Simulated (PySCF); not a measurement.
N2, charge +1, doublet, geometry from GFN2-xTB (a state made from the parent by changing its charge; the spin is typed, not shown lowest); CCSD/3-21G run with PySCF.

Starting point, a job that works:

PySCF was given this input:
```python
from pyscf import gto, scf, cc

mol = gto.Mole()
mol.atom = '''
    N    -0.00000000   -0.00000000   -0.53416778
    N     0.00000000    0.00000000    0.53416778
'''
mol.basis = '3-21g'
mol.charge = 1
mol.spin = 1
mol.verbose = 4
mol.build()

mf = scf.UHF(mol)
mf.kernel()

mycc = cc.CCSD(mf)
mycc.kernel()
print('E(CCSD) = %.10f' % mycc.e_tot)
```

It converges to -107.98073 Eh.

Edit:
```diff
 mol.atom = '''
-    N    -0.00000000   -0.00000000   -0.53416778
+N     0.00000000    0.00000000    0.05341678
```

### Question
Predict the outcome of the edited job.

### Answer
Atom 1 was placed far too close to atom 2. The run ends without an error, but with the wrong result: -101.37990 Eh against -107.98073 Eh for the correct input (6.60 Eh). Signs: nuclear repulsion 53.94 Eh in place of 24.27 Eh; <S^2> 0.75 in place of 0.76.

Edit:
```diff
-mycc = cc.CCSD(mf)
+mycc = cc.CCSD(mf, frozen=4)
 mycc.kernel()
```

### Question
What does the program do after this edit?

### Answer
frozen counts orbitals, but was given the number of core electrons, so two valence orbitals are frozen along with the two 1s cores. The run ends without an error, but with the wrong result: -107.85692 Eh against -107.98073 Eh for the correct input (77.7 kcal/mol).

Edit:
```diff
 mol.basis = '3-21g'
-mol.charge = 1
 mol.spin = 1
```

### Question
Predict the outcome of the edited job.

### Answer
The charge was left out. The program stops before any SCF cycle: `RuntimeError: Electron number 14 and spin 1 are not consistent`.

Edit:
```diff
-mf = scf.UHF(mol)
+mf = scf.RHF(mol)
 mf.kernel()
```

### Question
Predict the outcome of the edited job.

### Answer
A restricted method was typed for an open shell. The run ends without an error, but with the result of another method (restricted open-shell): -107.98001 Eh against -107.98073 Eh for the correct input (0.451 kcal/mol). Signs: <S^2> 0.75 in place of 0.76.
